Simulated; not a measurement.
The numbers below are computed, except where a source is named.
Species: Hf+. Configuration: [Kr] 4d10 4f14 5s2 5p5.5 5d1 6s2 6p0.5 (fractional occupations, a model configuration).

Level of theory: scalar-relativistic Kohn-Sham, PBE, spin-unpolarised, spherical densities, point nucleus (a radial shooting solver on a logarithmic mesh with Libxc functionals).

Energy parts (hartree):
part                       energy
total                 -15077.2629
kinetic                16522.4609
electron-nucleus      -37165.2913
Hartree                 5872.6933
exchange-correlation    -307.1257

Orbitals (lengths in bohr, moments of r in powers of bohr):
orbital,occ.,eigenvalue (hartree),<r^2>,<r^4>
1s,2,-2399.794,0.0004949,6.617e-07
2s,2,-410.8064,0.007639,0.0001006
2p,6,-360.7422,0.006284,0.00007816
3s,2,-93.96965,0.04976,0.003729
3p,6,-79.01559,0.05041,0.003986
3d,10,-61.32853,0.04187,0.003093
4s,2,-19.31366,0.2476,0.08909
4p,6,-14.40949,0.2819,0.1188
4d,10,-8.07444,0.3324,0.1798
4f,14,-1.09528,0.5806,0.8798
5s,2,-2.92994,1.428,3.015
5p,5.5,-1.75688,1.977,6.042
5d,1,-0.46741,4.989,45.94
6s,2,-0.47719,10.22,156.0
6p,0.5,-0.28157,16.89,434.5
7s,0,-0.13285,55.12,4328

The highest occupied level is 6p at -7.662 eV. The density falls to 0.001 e/bohr^3 at r = 4.73 bohr. Summed over all electrons, <r^2> = 62.13 bohr^2, which gives a Langevin (diamagnetic) susceptibility term of -49.2 x 10^-6 cm^3/mol.

Cost: the calculation behind this took 0.23 s (wall time) on one thread (processor not recorded).
